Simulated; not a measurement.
The same substitution along the group F, Cl, Br, I.

Calculated with an electronic-structure code (gas phase, PBE0-D4/def2-TZVP geometries, no zero-point term in ΔE). CCSD(T)/CBS adds triple-zeta CCSD(T) − MP2 to the extrapolated MP2 energy (def2 sets, frozen cores). This one scheme is used for every species. Functionals use def2-TZVPP. def2 core potentials past Kr. For Br, I outer-core shells are correlated without core-valence functions, which leaves a few kJ/mol of doubt a bond. Scalar relativity is left out up to krypton. One conformer a species, not always the lowest.

```csv
reaction,CCSD(T)/CBS(def2) (eV)
`CC1(F)CO1` + NH₃ → `CC1(N)CO1` + H–F,-0.13
`CC1(Cl)CO1` + NH₃ → `CC1(N)CO1` + HCl,-0.11
`CC1(Br)CO1` + NH₃ → `CC1(N)CO1` + HBr,-0.06
`CC1(I)CO1` + NH₃ → `CC1(N)CO1` + HI,?
```

(1) Fill in the missing values. (Estimate.)

Largest T1 diagnostic: 0.011, for `CC1(F)CO1`.

Answers

(1) Computed: `CC1(I)CO1` + NH₃ → `CC1(N)CO1` + HI: +0.02 eV.

Wall times of runs on species here: PBE0-D4/def2-TZVP vibrational analysis (10 runs), 1.2 s to 2.8 min each. They ran on 2 to 4 threads of various AMD EPYC and Arm Neoverse processors (where recorded). Some shared hosts; development build.
